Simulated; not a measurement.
```yaml
crystal:
  periodic: [false, false, false]
  atoms:
    - {symbol: C, position_ang: [-2.906511, 0.304270, -2.482831]}
    - {symbol: C, position_ang: [1.279138, 1.517383, 1.114079]}
    - {symbol: C, position_ang: [0.943454, 1.498632, 2.990923]}
    - {symbol: C, position_ang: [1.178515, -2.131315, 0.767856]}
    - {symbol: C, position_ang: [3.053692, -2.152692, 1.105634]}
    - {symbol: C, position_ang: [1.308648, 0.023290, -2.169150]}
    - {symbol: C, position_ang: [1.164332, 1.759828, -2.947437]}
    - {symbol: C, position_ang: [-5.233223, -0.351394, 0.027639]}
    - {symbol: C, position_ang: [-2.789160, 2.126770, 0.544124]}
    - {symbol: C, position_ang: [-2.676565, -2.677848, -0.631745]}
    - {symbol: Cl, position_ang: [-2.554678, -1.079263, 2.823023]}
    - {symbol: O, position_ang: [-2.969363, 0.612107, -3.898041]}
    - {symbol: O, position_ang: [-6.662024, -0.411096, 0.154114]}
    - {symbol: O, position_ang: [-2.749578, 3.490379, 0.988076]}
    - {symbol: O, position_ang: [-2.589506, -4.090894, -0.857554]}
    - {symbol: P, position_ang: [0.299830, -0.186127, -0.099814]}
    - {symbol: Tc, position_ang: [-2.801269, -0.243378, -0.172480]}
    - {symbol: H, position_ang: [2.634329, 1.464443, 0.847925]}
    - {symbol: H, position_ang: [0.822629, 2.693844, 0.557285]}
    - {symbol: H, position_ang: [1.422828, 0.353848, 3.585006]}
    - {symbol: H, position_ang: [1.560902, 2.574897, 3.586904]}
    - {symbol: H, position_ang: [-0.400515, 1.548081, 3.270178]}
    - {symbol: H, position_ang: [0.825324, -3.126450, -0.121454]}
    - {symbol: H, position_ang: [0.444516, -2.366631, 1.912790]}
    - {symbol: H, position_ang: [3.798347, -1.915654, -0.028215]}
    - {symbol: H, position_ang: [3.416458, -1.221888, 2.051448]}
    - {symbol: H, position_ang: [3.428797, -3.386862, 1.586110]}
    - {symbol: H, position_ang: [2.635108, -0.335445, -2.039564]}
    - {symbol: H, position_ang: [0.715233, -0.923854, -2.978583]}
    - {symbol: H, position_ang: [1.887032, 2.693690, -2.241699]}
    - {symbol: H, position_ang: [1.653722, 1.748605, -4.233438]}
    - {symbol: H, position_ang: [-0.140427, 2.190725, -3.011109]}
basis:
  gaussian: {orbitals: def2-SVPD, fitting: {mean_field: def2-universal-jkfit}}
hamiltonian: {xc: {name: BHLYP}, dispersion: d4}
scf: {omitted_lower_state_checks: [starts]}
output: {forces: true}
```

```sh
$ dft run in.yaml --threads 2 --pin off --events-out ev --progress --plain --max-ram 22528MiB --backend cuda --devices 0, --max-vram 18GiB
```

Shortened log:

```
Functional definition: BHLYP
1839 factors; integrals over basis functions are off by at most 3.8e-1 eV
mean field evaluation 1: about -42719.3511 eV, gradient 1.0e2 eV
mean field evaluation 2: about -42503.1542 eV, gradient 3.4e2 eV
mean field evaluation 4: about -42738.0144 eV, gradient 4.7e1 eV
mean field evaluation 8: about -42743.3708 eV, gradient 8.7e-1 eV
mean field evaluation 16: about -42743.3737 eV, gradient 7.0e-3 eV
mean field -42743.37370004 eV, -1570.7900109770 hartree, gradient 8.7e-5 eV, S^2 0.000000; 0 other end points of the search recorded, 0 dependent functions left out
reference -42743.37411336 eV, -1570.7900261663 hartree; 77, 77 occupied and 420, 420 virtual orbitals, 1839 factors
Total energy: -42744.76289040 eV, -1570.8410627813 hartree
Atom 0 at    -2.906511     0.304270    -2.482831 Å, force    -0.488879     2.552093   -11.957872 eV/Å
Atom 1 at     1.279138     1.517383     1.114079 Å, force     1.152095     1.543907    -0.036083 eV/Å
Atom 2 at     0.943454     1.498632     2.990923 Å, force    -0.316378    -0.283922     0.839634 eV/Å
Atom 3 at     1.178515    -2.131315     0.767856 Å, force    -0.432712    -1.662496     0.540432 eV/Å
Atom 4 at     3.053692    -2.152692     1.105634 Å, force     0.833304    -0.039427     0.213471 eV/Å
Atom 5 at     1.308648     0.023290    -2.169150 Å, force     0.980712    -0.672617    -1.263245 eV/Å
Atom 6 at     1.164332     1.759828    -2.947437 Å, force    -0.057915     0.755663    -0.321776 eV/Å
Atom 7 at    -5.233223    -0.351394     0.027639 Å, force   -13.302479    -0.575162     1.278782 eV/Å
Atom 8 at    -2.789160     2.126770     0.544124 Å, force     0.456089    12.889265     4.336274 eV/Å
Atom 9 at    -2.676565    -2.677848    -0.631745 Å, force     0.863264   -13.507649    -1.984013 eV/Å
Atom 10 at    -2.554678    -1.079263     2.823023 Å, force    -0.069649     0.572049    -1.990420 eV/Å
Atom 11 at    -2.969363     0.612107    -3.898041 Å, force     0.685315    -3.267651    15.072931 eV/Å
Atom 12 at    -6.662024    -0.411096     0.154114 Å, force    15.843320     0.668988    -1.429558 eV/Å
Atom 13 at    -2.749578     3.490379     0.988076 Å, force    -0.420527   -15.182089    -4.967636 eV/Å
Atom 14 at    -2.589506    -4.090894    -0.857554 Å, force    -0.945103    15.781891     2.492171 eV/Å
Atom 15 at     0.299830    -0.186127    -0.099814 Å, force     2.588990     0.058378     0.102300 eV/Å
Atom 16 at    -2.801269    -0.243378    -0.172480 Å, force    -0.874567     0.128837    -0.792442 eV/Å
Atom 17 at     2.634329     1.464443     0.847925 Å, force    -4.705433     0.052222     0.993526 eV/Å
Atom 18 at     0.822629     2.693844     0.557285 Å, force     1.423105    -4.126755     1.945094 eV/Å
Atom 19 at     1.422828     0.353848     3.585006 Å, force    -1.608090     3.990792    -2.315817 eV/Å
Atom 20 at     1.560902     2.574897     3.586904 Å, force    -2.096984    -3.712999    -2.317963 eV/Å
Atom 21 at    -0.400515     1.548081     3.270178 Å, force     4.730837    -0.190901    -1.207858 eV/Å
Atom 22 at     0.825324    -3.126450    -0.121454 Å, force     1.353281     3.516577     2.938880 eV/Å
Atom 23 at     0.444516    -2.366631     1.912790 Å, force     2.596414     1.022310    -3.915418 eV/Å
Atom 24 at     3.798347    -1.915654    -0.028215 Å, force    -2.813708    -0.801893     3.895980 eV/Å
Atom 25 at     3.416458    -1.221888     2.051448 Å, force    -1.492909    -3.212006    -3.357187 eV/Å
Atom 26 at     3.428797    -3.386862     1.586110 Å, force    -1.530131     4.270952    -1.709715 eV/Å
Atom 27 at     2.635108    -0.335445    -2.039564 Å, force    -4.610183     1.366585    -0.396111 eV/Å
Atom 28 at     0.715233    -0.923854    -2.978583 Å, force     1.937213     3.360424     2.809611 eV/Å
Atom 29 at     1.887032     2.693690    -2.241699 Å, force    -2.526516    -3.448192    -2.351085 eV/Å
Atom 30 at     1.653722     1.748605    -4.233438 Å, force    -1.692115    -0.170355     4.551701 eV/Å
Atom 31 at    -0.140427     2.190725    -3.011109 Å, force     4.540336    -1.676818     0.303411 eV/Å
Dipole moment:     1.301280     0.359027    -0.965499 e Å
Checks for a lower state left out: starts
```

It took 5.5 s on 2 threads of AMD EPYC 7R13 on a shared host and a share (18 GiB) of an NVIDIA H100 80GB HBM3, peak host memory 1.1 GiB.

In the def2 sets Tc takes a core potential; there is no spin–orbit coupling.
